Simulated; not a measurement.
An input meant for H12Au13²⁺ (charge 2, doublet).

```yaml
crystal:
  periodic: [false, false, false]
  atoms:
    - {symbol: Au, position_ang: [0.607677, 0.285483, 0.162491]}
    - {symbol: Au, position_ang: [1.369709, -0.561868, -2.656162]}
    - {symbol: Au, position_ang: [2.756435, 0.892498, 1.906685]}
    - {symbol: Au, position_ang: [-2.361896, 1.579082, -1.325909]}
    - {symbol: Au, position_ang: [-1.972945, -0.342189, 1.681995]}
    - {symbol: Au, position_ang: [-0.819128, 3.653014, -0.283134]}
    - {symbol: Au, position_ang: [1.510191, 3.046099, 0.970628]}
    - {symbol: Au, position_ang: [-2.120644, -1.247917, -0.912272]}
    - {symbol: Au, position_ang: [1.195485, -3.620344, 0.862749]}
    - {symbol: Au, position_ang: [0.930010, -1.365844, 2.295203]}
    - {symbol: Au, position_ang: [-0.111862, 1.253397, 2.765395]}
    - {symbol: Au, position_ang: [0.108449, -2.777792, -1.510648]}
    - {symbol: Au, position_ang: [0.554540, 2.000543, -2.019513]}
    - {symbol: H, position_ang: [1.509581, -2.279465, -2.610105]}
    - {symbol: H, position_ang: [4.001353, 1.736426, 2.426004]}
    - {symbol: H, position_ang: [-2.928889, 0.074423, -1.878078]}
    - {symbol: H, position_ang: [-3.106199, -1.181333, 0.795960]}
    - {symbol: H, position_ang: [-2.280919, 3.343997, -1.125066]}
    - {symbol: H, position_ang: [0.632942, 4.426921, 0.462643]}
    - {symbol: H, position_ang: [-1.371196, -2.799207, -0.492331]}
    - {symbol: H, position_ang: [1.036759, -4.207228, -0.744975]}
    - {symbol: H, position_ang: [1.385703, -3.064622, 2.550180]}
    - {symbol: H, position_ang: [-1.020177, 1.723635, 3.994330]}
    - {symbol: H, position_ang: [-1.159848, -1.717823, -2.281759]}
    - {symbol: H, position_ang: [1.617570, 1.147713, -3.058008]}
basis:
  gaussian: {orbitals: def2-TZVPD, fitting: {mean_field: def2-universal-jkfit}, nuclear_model: gaussian}
total_charge: 2
magnetization: {spin_polarized: true, initial_magnetization: 1}
hamiltonian: {xc: {name: HF}}
correlation: {active_space: {window: {electrons: 6, orbitals: 2}}}
scf: {lower_state_search: light}
```

```sh
$ dft run in.yaml --threads 2 --pin off --events-out ev --progress --plain --max-ram 32768MiB --backend cuda --devices 0, --max-vram 18GiB
```

Output, abridged:

```
Error: invalid value for `correlation.active_space`: it starts from restricted Hartree–Fock orbitals; set hamiltonian.xc: hf without magnetization.spin_polarized
```

In the def2 sets Au takes a core potential; there is no spin–orbit coupling.

Run time: the run behind this (25 atoms in its input) lasted 0.05 s of wall time on one NVIDIA H100 GPU, with 2 threads of AMD EPYC 7R13. The host and GPU were shared with other jobs. The program was a development build.
